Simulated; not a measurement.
The numbers below are computed, except where a source is named.
Ca III, configuration [He] 2s2 2p5 3s2 3p6 4s1 (not the ground configuration).

Level of theory: scalar-relativistic Kohn-Sham, LDA (Slater exchange, Perdew-Wang correlation), spin-polarised, spherical densities, finite nucleus; open shells are filled with parallel spins first; Fermi nuclear charge, rms radius 3.4776 fm (a radial shooting solver on a logarithmic mesh with Libxc functionals).

Energy parts (eV):
| part | energy |
|---|---|
| total | -18096.991 |
| kinetic | 18212.057 |
| electron-nucleus | -42399.247 |
| Hartree | 6971.298 |
| exchange-correlation | -881.099 |

Orbitals (lengths in bohr, moments of r in powers of bohr; r(max) is where P^2 peaks):
| orbital | occ. | eigenvalue (eV) | <r> | <1/r> | <r^4> | r(max) |
|---|---|---|---|---|---|---|
| 1s up | 1 | -4014.959 | 0.07699 | 19.70 | 0.0001634 | 0.05040 |
| 1s down | 1 | -4011.763 | 0.07695 | 19.71 | 0.0001631 | 0.05038 |
| 2s up | 1 | -469.0892 | 0.3587 | 4.117 | 0.04063 | 0.2973 |
| 2s down | 1 | -464.3972 | 0.3598 | 4.103 | 0.04119 | 0.2977 |
| 2p up | 3 | -394.2759 | 0.3195 | 4.033 | 0.03250 | 0.2423 |
| 2p down | 2 | -388.8561 | 0.3209 | 4.020 | 0.03317 | 0.2429 |
| 3s up | 1 | -73.9674 | 1.089 | 1.295 | 2.986 | 0.9477 |
| 3s down | 1 | -73.3219 | 1.092 | 1.291 | 3.003 | 0.9518 |
| 3p up | 3 | -54.3071 | 1.157 | 1.187 | 4.210 | 0.9750 |
| 3p down | 3 | -53.6396 | 1.160 | 1.183 | 4.214 | 0.9808 |
| 4s up | 1 | -18.3844 | 2.961 | 0.4479 | 142.6 | 2.680 |
| 4s down | 0 | -17.1735 | 2.990 | 0.4456 | 152.0 | 2.675 |

The highest occupied level is 4s up at -18.384 eV. Spin moment in Bohr magnetons: 2. The spin density at the nucleus is 4.792 e/bohr^3 (1s -2.428, 2s 1.823, 3s 0.289, 4s 5.107).

Cost: the calculation behind this took 0.09 s on one thread (processor not recorded).
